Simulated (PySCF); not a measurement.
Tl(III) with different ligands

Computed with PySCF 2.14.0, PBE0, def2-SVP on the ligands, density fitting, scalar-relativistic core potentials, no spin-orbit coupling, vacuum. The metal has def2-SVP with ECP60. Each complex is relaxed within the symmetry of a template of the same shape. Distances are means of the shortest metal–ligand contacts, charges and spins Mulliken's; removal energies are rigid, with the ligand's formal charge and no counterpoise, so too large; for an anion taken off a cation in vacuum most of it is the attraction of opposite charges, and multiply charged cations can part far more cheaply with an electron moved from ligand to metal. Ligands: NC cyanide bound by N, NCS thiocyanate bound by N.

```tsv
complex	point group	M–first ligand (Å)	charge on M (e)	HOMO–LUMO gap (eV)	removal of one first-named ligand (eV)	strongest infrared band, degenerate modes summed (cm⁻¹)	unstable modes (below −25 cm⁻¹)
[Tl(NH2)2]+	C2	2.019	0.82	5.82	19.89	3502	0
[TlBr2]+	D∞h	2.430	0.78	4.45	16.49	301	0
[TlF2]+	D∞h	1.924	1.48	6.73	20.50	157	0
[Tl(NCS)2]+	C2v	2.050	0.98	2.97	13.88	1928	0
[TlCl2]+	D∞h	2.300	0.91	5.01	17.66	434	0
```

What does the calculation give for [Tl(NC)2]+?

point group: D∞h, M–first ligand (Å): 1.978, charge on M (e): 1.25, HOMO–LUMO gap (eV): 4.54, removal of one first-named ligand (eV): 15.84, strongest infrared band, degenerate modes summed (cm⁻¹): 2104, unstable modes (below −25 cm⁻¹): 0.
```xyz
5

Tl    0.0000    0.0000    0.6674
N     1.9779    0.0000    0.6675
C     3.1723    0.0000    0.6681
N    -1.9779    0.0000    0.6675
C    -3.1723    0.0000    0.6681
```

Moved off a saddle point of the template and relaxed again: [Tl(NH2)2]+. One start shape was tried for each, so a minimum needn't be the lowest isomer.

Time and hardware: 24 timed runs behind this (inputs of 3 to 7 atoms) took 0.2 s to 2 min of wall time each (median 7.1 s), on 2 threads of various Arm Neoverse and Intel Xeon processors. The hosts were shared with other jobs, which can slow a run.
